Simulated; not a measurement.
A nudged elastic band was laid between two geometries of CH$_{6}$B$_{2}$OSn (11 atoms, charge 0, multiplicity 1).

These are results of RKS PBE0-D4/def2-SVP, not measurements.

```
movable images  : 7
climbing image  : yes
spring          : 5.0 eV/Å²
optimiser       : quadratic models (default)
start path      : through a guess of the saddle point
force threshold : 0.05 eV/Å
iteration limit : 55
end points      : relaxed
```

First end point:

```xyz
11
Properties=species:S:1:pos:R:3
B -1.029 -0.773 1.789
C -0.192 -1.428 0.726
O -0.689 -1.482 -0.689
B 0.017 -0.401 -0.461
Sn 0.828 1.416 -1.478
H -2.080 -0.247 1.507
H -0.578 -0.683 2.907
H 0.643 -2.120 0.889
H 0.306 2.806 -0.629
H 2.538 1.355 -1.437
H 0.300 1.500 -3.103
```

Last end point:

```xyz
11
Properties=species:S:1:pos:R:3
B -1.243 -0.800 1.631
C -0.071 -1.365 0.880
O -0.194 -1.655 -0.585
B 0.202 -0.424 -0.365
Sn 0.849 1.414 -1.463
H -1.095 -0.499 2.792
H -2.276 -0.543 1.057
H 0.821 -1.831 1.313
H 0.842 2.759 -0.407
H 2.436 1.177 -2.057
H -0.206 1.709 -2.775
```

(1) What changes between the two ends?

(2) Give the energies along the band, and the barrier.

(3) What is the geometry of the highest image?

(4) What are the harmonic wavenumbers there?

The band took 15 iterations and roughly 9 core-minutes.

## Answers

(1) No bond is made or broken. The dihedral H7–B1–C2–O3 goes from -176 to -2°.

(2) The forces met the threshold. The highest image is number 5 of 0 to 8, 59.0 kJ/mol above the first end and 58.5 kJ/mol above the last; the last end lies 0.6 kJ/mol above the first. A vibrational analysis at the climbing image gives one clearly imaginary mode, 357i cm⁻¹: a first-order saddle point.

| image | path coordinate (Å) | energy (kJ/mol) | dihedral H7–B1–C2–O3 (°) |
| --- | --- | --- | --- |
| 0 | 0.00 | 0.0 | -176 |
| 1 | 0.74 | 0.2 | -176 |
| 2 | 1.49 | 3.2 | 171 |
| 3 | 2.24 | 20.5 | 142 |
| 4 | 2.98 | 46.3 | 107 |
| 5 | 3.73 | 59.0 | 73 |
| 6 | 4.61 | 34.6 | 35 |
| 7 | 5.49 | 5.1 | 4 |
| 8 | 6.38 | 0.6 | -2 |

(3) 
```xyz
11
Properties=species:S:1:pos:R:3
B -1.258 -0.918 1.855
C 0.001 -1.077 0.924
O -0.492 -1.355 -0.487
B 0.209 -0.232 -0.331
Sn 0.931 1.437 -1.633
H -1.632 0.165 2.250
H -1.898 -1.901 2.153
H 0.780 -1.795 1.221
H 1.070 2.887 -0.734
H 2.480 1.034 -2.244
H -0.126 1.698 -2.954
```

(4) 357i, 18, 101, 160, 227, 273, 342, 447, 500, 686, 735, 738, 747, 835, 906, 961, 1043, 1172, 1209, 1274, 1505, 1933, 1939, 1943, 2568, 2663, 3121 cm⁻¹.

Run time: 4.7 min on 2 threads of Intel(R) Xeon(R) Platinum 8488C (Sapphire Rapids), with other jobs on the host, peak memory 0.32 GiB.
